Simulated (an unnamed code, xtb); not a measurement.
## Two isomers of C2H10BN

Structure a is `CC[BH2-][NH3+]`, a singlet and structure b is `C[BH-](C)[NH3+]`, a singlet. Both are isolated molecules in the gas phase, relaxed with B3LYP-D3(BJ)/def2-SVP; each stands in its lowest conformer found.

Energies in hartree; the thermal terms are from B3LYP-D3(BJ)/def2-SVP harmonic frequencies (ideal gas, rigid rotor, one conformer each, 1000 K, 1 atm) and include the zero-point energy:

|  | a | b |
| --- | --- | --- |
| E, CCSD(T)/def2-SVP | −161.242733 | −161.255887 |
| E, MP2/def2-SVP | −161.164713 | −161.178646 |
| E, MP2/def2-TZVPP | −161.474020 | −161.489289 |
| zero-point energy | 0.126448 | 0.125801 |
| H(1000 K) − E | 0.181599 | 0.182089 |
| G(1000 K) − E | −0.014868 | −0.016797 |

Q: Correct the CCSD(T) difference for the basis set by the MP2 change, then work out ΔE, ΔE₀, ΔH and ΔG for a → b in kJ/mol (1 Eh = 2625.50 kJ/mol) and the equilibrium ratio [b]/[a].

A: 1. Differences b − a: CCSD(T) −0.013154, MP2 in the small set −0.013933, MP2 in the large set −0.015269 Eh.
2. ΔE = −0.013154 + (−0.015269 − (−0.013933)) = −0.014490 Eh = −38.04 kJ/mol.
3. ΔE₀ = ΔE + ΔZPE = −0.014490 + (−0.000647) Eh = −39.74 kJ/mol.
4. ΔH = ΔE + (+0.000490) Eh = −36.76 kJ/mol.
5. ΔG = ΔE + (−0.001929) Eh = −43.11 kJ/mol, so ΔS = (ΔH − ΔG)/T = +6.4 J/(mol K).
6. kT = 3.1668 mEh, so K = [b]/[a] = exp(−ΔG/kT) = exp(+5.18) ≈ 180.

Structure b is favoured at this temperature. An error of 4 kJ/mol in ΔG would change K by a factor of 1.6. GFN2-xTB gave ΔE the other sign. Mirror images and further conformers aren't counted.

As drawn, b has 1 C–B, 1 C–H in place of 1 C–C, 1 B–H.

Other levels gave ΔE = +8.4 (GFN2-xTB); −32.2 (HF/STO-3G, GFN2-xTB geometries); −40.5 (r2SCAN-D4/def2-SVP, GFN2-xTB geometries); −35.8 (B3LYP-D3(BJ)/def2-SVP); −35.1 (HF/def2-SVP); −36.6 (MP2/def2-SVP); −34.5 (CCSD(T)/def2-SVP) kJ/mol. The correlated steps freeze 4 core orbitals. Programs: unnamed code, xtb 6.7.1.

Wall-clock times with 14 atoms in the input: unnamed code (12 runs), 0.24 s to 3.7 min each. They ran on 2 threads of Intel Xeon Platinum 8175M (Skylake/Cascade Lake). The hosts were shared with other jobs. The unnamed code was a development build.
